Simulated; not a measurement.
The numbers below are computed, except where a source is named.
Effect of the nuclear size on neutral oganesson, [Rn] 5f14 6d10 7s2 7p6. Code: a radial shooting solver on a logarithmic mesh with Libxc functionals. Model: Dirac Kohn-Sham, exchange-only LDA, spin-unpolarised, spherical densities, finite nucleus; Fermi nuclear charge, rms radius 6.14 fm. The rms radius is varied about that value; shifts are against it.

rms radius (fm) = 5.0861: total energy shift (eV) -1620; density at nucleus (e/bohr^3) 7.425e+07; 1s1/2 shift (meV) -556000; 2s1/2 shift (meV) -128000; 6s1/2 shift (meV) -745; 6p1/2 shift (meV) -144; 7s1/2 shift (meV) -129; 7p1/2 shift (meV) -17.4; 7p3/2 shift (meV) 4.47
rms radius (fm) = 5.5953: total energy shift (eV) -832; density at nucleus (e/bohr^3) 6.703e+07; 1s1/2 shift (meV) -285000; 2s1/2 shift (meV) -65600; 6s1/2 shift (meV) -382; 6p1/2 shift (meV) -74.2; 7s1/2 shift (meV) -66.3; 7p1/2 shift (meV) -8.94; 7p3/2 shift (meV) 2.30
rms radius (fm) = 6.1352: total energy shift (eV) 0; density at nucleus (e/bohr^3) 6.072e+07; 1s1/2 shift (meV) 0.000; 2s1/2 shift (meV) 0.000; 6s1/2 shift (meV) 0.000; 6p1/2 shift (meV) 0.000; 7s1/2 shift (meV) 0.000; 7p1/2 shift (meV) 0.000; 7p3/2 shift (meV) 0.000
rms radius (fm) = 6.4604: total energy shift (eV) 499; density at nucleus (e/bohr^3) 5.745e+07; 1s1/2 shift (meV) 171000; 2s1/2 shift (meV) 39300; 6s1/2 shift (meV) 228; 6p1/2 shift (meV) 44.7; 7s1/2 shift (meV) 39.6; 7p1/2 shift (meV) 5.38; 7p3/2 shift (meV) -1.38
rms radius (fm) = 7.1107: total energy shift (eV) 1490; density at nucleus (e/bohr^3) 5.182e+07; 1s1/2 shift (meV) 512000; 2s1/2 shift (meV) 117000; 6s1/2 shift (meV) 682; 6p1/2 shift (meV) 134; 7s1/2 shift (meV) 118; 7p1/2 shift (meV) 16.1; 7p3/2 shift (meV) -4.14

Slopes of the eigenvalues against <r^2> in GHz/fm^2, as finite differences over the two radii next to the reference (eigenvalue slopes, not the field-shift constants of lines): 1s1/2 1.06e+07, 2s1/2 2430000, 6s1/2 14100, 6p1/2 2760, 7s1/2 2460, 7p1/2 332, 7p3/2 -85.3.

Time and hardware: 5 timed runs behind this took 0.17 to 0.18 s of wall time each (median 0.17 s), on one thread (processor not recorded).
